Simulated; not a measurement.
Values are calculated unless marked as measured or tabulated.
All-electron atom: Np XXVI in [Xe] 4f14. Level of theory: Dirac Kohn-Sham, PBE, spin-unpolarised, spherical densities, finite nucleus; Fermi nuclear charge, rms radius 5.7436 fm (a radial shooting solver on a logarithmic mesh with Libxc functionals).

Spin-orbit splittings of the eigenvalues, e(l+1/2) - e(l-1/2), with zeta = 2 splitting/(2l+1) and mean radii in bohr:

shell  occ.  splitting (eV)  zeta (eV)  <r> j=l-1/2  <r> j=l+1/2
2p        6            4040       2693      0.04493      0.05529
3p        6           935.3      623.5       0.1358       0.1544
3d       10           189.0      75.59       0.1330       0.1384
4p        6           248.1      165.4       0.3109       0.3467
4d       10           45.95      18.38       0.3419       0.3524
4f       14           12.34      3.526       0.3372       0.3421
5p        6           71.55      47.70       0.6349       0.6921
5d        0           12.86      5.144       0.7284       0.7440

Time and hardware: the run behind this took 0.16 s of wall time on one thread (processor not recorded).
